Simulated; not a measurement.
Reactions of `C#CBCO`.

Calculated with an electronic-structure code (gas phase, PBE0-D4/def2-TZVP geometries, no zero-point term in ΔE). CCSD(T)/CBS adds triple-zeta CCSD(T) − MP2 to the extrapolated MP2 energy (def2 sets, frozen cores). This one scheme is used for every species. Functionals use def2-TZVPP. Triplets are unrestricted, without spin–orbit coupling. Each species was taken in one conformer, which may not be the lowest. Close contacts that the SMILES don't draw, and that count in the energies: O···B 1.68 Å in `BCO`.

```
                                     reaction  ωB97M-V (eV)  CCSD/CBS(def2) (eV)  CCSD(T)/CBS(def2) (eV)
             `C#CBCO` + H–F → `C#CBF` + CH₃OH         -1.36                -1.35                   -1.32
       `C#CBCO` → `C#CBO` + `[CH2]` (triplet)          2.61                 2.43                    2.55
        `C#CBCO` + `O=CO` → `C#COC=O` + `BCO`          1.86                 1.97                    1.93
                        `C#CBCO` → `OCC1=CB1`         -0.33                -0.19                   -0.17
              `C#CBCO` + H–F → `OCBF` + `C#C`         -0.94                -0.90                   -0.87
                        `C#CBCO` → `BC1=CCO1`          0.44                 0.56                    0.51
         `C#CBCO` + `C=N` → `C#CBN=C` + CH₃OH         -1.00                -0.99                   -1.00
                          `C#CBCO` → `CC#CBO`         -2.18                -2.20                   -2.19
`C#CBCO` + `C[SiH2]O` → `C[SiH2]OCO` + `BC#C`          0.53                 0.54                    0.55
          `C#CBCO` + `CCl` → `OCBCl` + `C#CC`         -0.96                -0.94                   -0.94
```

Largest T1 diagnostic: 0.016, for `O=CO`.

Wall-clock times of runs on species here (2 to 13 atoms): PBE0-D4/def2-TZVPP single point (22 runs), 0.15 to 4.7 s each; PBE0-D4/def2-TZVP vibrational analysis (18 runs), 1.2 s to 3.9 min each. They ran on 2 to 4 threads of various AMD EPYC, Arm Neoverse and Intel Xeon processors (where recorded). Some hosts were shared with other jobs. The program was a development build.
